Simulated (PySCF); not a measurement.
Geometries of 2 isomers of C4H7O2P, from HF/6-31G* geometry optimisation, gas phase in PySCF 2.14.0. One conformer each, no zero-point energy, no frequencies.

Problem. Which isomer lies lower at this level?
A.
```xyz
14
angstrom
C      2.853   -1.003   -0.476
C      1.547   -0.352   -0.336
C      0.490    0.188   -0.227
P     -1.063    0.998   -0.010
C     -2.151   -0.254    0.684
O     -0.969    2.263    0.713
O     -1.639    1.150   -1.498
H      3.633   -0.370   -0.069
H      2.864   -1.947    0.055
H      3.071   -1.192   -1.520
H     -1.786   -0.551    1.660
H     -2.198   -1.123    0.039
H     -3.145    0.164    0.793
H     -1.509    2.030   -1.837
```
B.
```xyz
14
angstrom
C      2.264   -0.138    1.486
C      1.720    0.289    0.522
C      1.034    0.816   -0.660
P     -0.714    0.317   -0.828
C     -1.535    0.733    0.720
O     -1.323    0.861   -2.044
O     -0.669   -1.287   -0.805
H      2.751   -0.522    2.341
H      1.538    0.496   -1.567
H      1.059    1.902   -0.657
H     -1.493    1.804    0.883
H     -2.574    0.435    0.654
H     -1.072    0.227    1.558
H     -0.986   -1.654   -1.624
```

Solution. A. That is `CC#C[P@@](C)(=O)O`, 6.7 kcal/mol below the other.

```tsv
SMILES	atoms numbered as above	E (Eh)	relative (kcal/mol)	relative (kJ/mol)	dipole (D)
CC#C[P@@](C)(=O)O	[CH3:1][C:2]#[C:3][P@@:4]([CH3:5])(=[O:6])[OH:7]	-645.99219	0.0	0.0	3.93
C#CC[P@@](C)(=O)O	[CH:1]#[C:2][CH2:3][P@@:4]([CH3:5])(=[O:6])[OH:7]	-645.98157	6.7	27.9	2.60
```

Timing: of two timed runs behind this (HF/6-31G* geometry optimisation; inputs of 14 atoms), the shorter took 9.8 s of wall time and the longer 31 s, on one thread of Arm Neoverse V1 or Intel Xeon 6975P-C. The hosts were shared with other jobs, which can slow a run.
